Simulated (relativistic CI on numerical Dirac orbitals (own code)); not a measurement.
## Energy levels of Es35+

Computed by Dirac-Coulomb-Breit CI, KLI orbitals optimised for each configuration, QED by a radiative potential, unscaled Slater integrals (own radial code, finite nucleus).

Configuration list (outside the closed core [Kr] 4d10): 4f¹⁴5s²5p², 4f¹⁴5s5p³, 4f¹⁴5s²5p5d, 4f¹⁴5p⁴, 4f¹⁴5s²5d², 4f¹⁴5s5p²5d, 4f¹⁴5s²5p5f, 4f¹⁴5s²5p5g, 4f¹⁴5s5p²5f, 4f¹⁴5p²5d², 4f¹⁴5s²5f², 4f¹²5s²5p⁴, 4f¹³5s²5p³, 4f¹⁴5p³5d, 4f¹⁴5s5p5d², 4f¹⁴5s5p²5g. Levels of other configurations are missing.

| No. | Configuration | Term | J | E (Ry) | % | Lifetime (s) |
| --- | --- | --- | --- | --- | --- | --- |
| 41 | 5s5p²(3P)<4P>5d | ⁵D | 1 | 31.3569 | 53 | 1.36e-11 |
| 42 | 4f¹⁴5s²5p5f | ³D | 3 | 31.3589 | 32 | 2.26e-12 |
| 43 | 5s5p²(3P)<4P>5d | ⁵F | 2 | 31.3639 | 23 | 6.86e-12 |
| 44 | 4f¹⁴5s²5p5f | ³G | 4 | 31.3849 | 29 | 3.81e-12 |
| 45 | 4f¹³5p³(2P°) | ³F | 2 | 31.4477 | 25 | 4.89e-12 |
| 46 | 4f¹³5p³(2P°) | ³F | 3 | 31.4732 | 29 | 2.02e-11 |
| 47 | 5s5p³(2P°) | ³P° | 2 | 31.5231 | 49 | 8.46e-13 |
| 48 | 5s5p²(1D)<2D>5d | ³F | 3 | 31.6779 | 26 | 4.43e-12 |
| 49 | 5s5p²(1D)<2D>5d | ³F | 4 | 32.1160 | 25 | 5.83e-12 |
| 50 | 5s5p³(2P°) | ¹P° | 1 | 32.3178 | 37 | 4.22e-13 |
| 51 | 5s5p²(1D)<2D>5d | ³F | 2 | 32.3910 | 65 | 8.94e-13 |
| 52 | 5s5p²(3P)<4P>5d | ³D | 3 | 32.5363 | 30 | 4.77e-13 |
| 53 | 5s5p²(1D)<2D>5d | ³P | 1 | 32.5870 | 22 | 4.84e-13 |
| 54 | 5s5p²(1D)<2D>5d | ³D | 2 | 32.6104 | 30 | 4.16e-13 |
| 55 | 5s5p²(3P)<2P>5d | ³D | 1 | 32.7325 | 35 | 5.90e-13 |
| 56 | 5s5p²(3P)<4P>5d | ⁵D | 4 | 32.7598 | 48 | 1.32e-10 |
| 57 | 5s5p²(1D)<2D>5d | ³G | 3 | 32.9006 | 40 | 5.11e-13 |
| 58 | 5s5p²(1D)<2D>5d | ³D | 1 | 33.2833 | 53 | 3.52e-13 |
| 59 | 5s5p²(1D)<2D>5d | ³G | 5 | 33.3413 | 59 | 5.60e-11 |
| 60 | 5s5p²(3P)<4P>5d | ³P | 2 | 33.3721 | 38 | 1.83e-12 |
| 61 | 5s5p²(1D)<2D>5d | ³P | 0 | 33.5573 | 77 | 3.29e-13 |
| 62 | 5s5p²(3P)<2P>5d | ³F | 2 | 33.6735 | 32 | 2.62e-13 |
| 63 | 5s5p²(3P)<4P>5d | ³F | 3 | 33.7246 | 42 | 1.59e-12 |
| 64 | 5s5p²(3P)<4P>5d | ³P | 1 | 33.9775 | 41 | 9.70e-13 |
| 65 | 5s5p²(3P)<4P>5d | ³D | 3 | 33.9908 | 57 | 1.12e-12 |
| 66 | 5s5p²(1D)<2D>5d | ¹G | 4 | 34.0701 | 48 | 2.28e-12 |
| 67 | 5s5p²(1D)<2D>5d | ¹D | 2 | 34.0781 | 37 | 1.40e-12 |
| 68 | 5s5p²(3P)<2P>5d | ³D | 3 | 34.4045 | 41 | 5.78e-13 |
| 69 | 5s5p²(3P)<4P>5d | ³D | 1 | 34.4733 | 42 | 1.18e-12 |
| 70 | 5s5p²(3P)<2P>5d | ³F | 4 | 34.4938 | 54 | 7.62e-13 |

Energies count from the lowest computed level; ° marks odd parity; lifetimes are radiative, by E1, M1, E2, M2 decay to levels of this space only. Percentages are summed over parent terms; the parents shown are those of the largest component, closed shells are left out there, and <> holds an intermediate term.

The mean weight of the leading LS term, summed over parents, in these 30 levels is 41 %, and that of the leading jj configuration (from the same eigenvectors) 84 %, so jj coupling describes them better and the LS labels are nominal.

At this charge energies of transitions that change n are usually good to better than 1 %, and those within a shell (Δn = 0) to a few per cent.

LS names give the leading component of a level, which can be under half, so a name can repeat, a term be missing and a line seem to break the LS rules.

Timing: the run behind this took 1.5 s of wall time on one thread (processor not recorded).
